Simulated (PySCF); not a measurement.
# Calculated NMR data

PySCF 2.14 calculation with geometry from GFN2-xTB and shielding tensors at PBE0/pcSseg-1 (GIAO); relativity neglected, no solvent, one averaged value for each set of equivalent atoms, single conformer.

Scale: 1H (σ = 31.72 ppm), 13C (σ = 186.93 ppm) vs TMS (reference shieldings calculated alike). Splittings of carbon signals by F and P are missing where no couplings were computed. Where no couplings were computed, multiplicities follow the n + 1 count of equivalent neighbours, and m marks all less simple cases (inequivalent or close neighbours, rings, F or P nearby). Shifts are as computed. Against solution values, carbons near 30 ppm lie about +3 ppm off and those near 130 ppm about +5 ppm; carbons on Cl a further +6 ppm. Of 1309 compounds with measured shifts, 239 miss one by over three times the rms of a fit or turn the order of signals round; such compounds aren't used in these exercises. Carbons bonded to Cl come out too deshielded. OH and NH positions are gas-phase values without hydrogen bonding to other molecules.

Compound 1 (C5H9FO2Si2). 1H NMR (500 MHz, computed): δ 8.10 (s, 1H), 5.48 (m, 1H), 5.36 (m, 1H), 5.32 (m, 1H), 4.45 (m, 1H), 4.33 (m, 1H), 0.25 (m, 3H). 13C{1H} NMR (computed): δ 164.7 (CH), 113.7 (C), 97.5 (C), 80.4 (CH), -8.6 (CH3). Structure: SMILES C[SiH2][C@H](F)C#C[SiH2]OC=O.

Compound 2 (C4H9NOSi3). 1H NMR (500 MHz, computed): δ 7.48 (m, 1H), 7.38 (m, 1H), 5.35 (m, 1H), 5.24 (m, 1H), 5.19 (m, 1H), 5.16 (m, 1H), 5.16 (m, 1H), 1.99 (m, 1H), 0.45 (br s, 1H). 13C{1H} NMR (computed): δ 157.2, 156.7, 102.8, 89.5. Structure: `InChI=1S/C4H9NOSi3/c1-2-8-6-9-4-3-7-5-9/h1,3-5,9H,7-8H2/t9-/m1/s1`.

Compound 3 (C4H6ClF3Si). 1H NMR (500 MHz, computed): δ 4.70 (m, 1H), 4.37 (m, 1H), 2.34 (m, 2H), 2.28 (m, 2H). 13C{1H} NMR (computed): δ 138.1 (C), 55.8 (CH), 30.6 (CH2). Structure: SMILES FC(F)(F)[Si@H]1C[C@@H](Cl)C1.

Timing: 3 timed runs behind this (PBE0/pcSseg-1 NMR shielding; inputs of 15 to 19 atoms) took 59 to 89 s of wall time each, on one thread of Arm Neoverse N1 or Arm Neoverse V1. The hosts were shared with other jobs, which can slow a run.
